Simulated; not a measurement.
input.yaml

```yaml
crystal:
  periodic: [false, false, false]
  atoms:
    - { symbol: Si, position_ang: [0.3113, -0.6385, -0.8599] }
    - { symbol: "N", position_ang: [1.0743, 1.0442, 0.1925] }
    - { symbol: H, position_ang: [1.6776, -1.1494, -0.7889] }
    - { symbol: H, position_ang: [-0.393, -1.8729, -1.2954] }
    - { symbol: Cl, position_ang: [-0.1837, 0.5724, -2.4113] }
    - { symbol: H, position_ang: [-0.0647, 0.6305, 0.7541] }
    - { symbol: C, position_ang: [-1.0909, -0.3248, 0.7712] }
    - { symbol: H, position_ang: [1.8914, 0.9581, 0.7802] }
    - { symbol: H, position_ang: [1.0584, 1.9636, -0.2246] }
    - { symbol: H, position_ang: [-1.6674, 0.5862, 0.9697] }
    - { symbol: H, position_ang: [-0.7524, -0.7663, 1.7067] }
    - { symbol: H, position_ang: [-1.8609, -1.0031, 0.4057] }
magnetization:
  spin_polarized: true
basis:
  gaussian: { orbitals: STO-3G }
hamiltonian:
  xc: r2scan
md:
  timestep: 0.5
  n_steps: 150
  ensemble: nve
  temperature: 1000.0
  initial_velocities: maxwell_boltzmann
  seed: 599324
```

Run as:

```bash
$ dft run input.yaml --threads 1 --pin off --max-ram 2048MiB --backend cpu --events-out ev --progress --plain --runs-dir out
```

Hardware: 1 thread of Intel(R) Xeon(R) CPU @ 2.60GHz (Ice Lake), with other jobs on the host.

Roughly how long does this run take, and how much memory?

11 min, with a peak of 0.18 GiB, for 151 ionic steps.
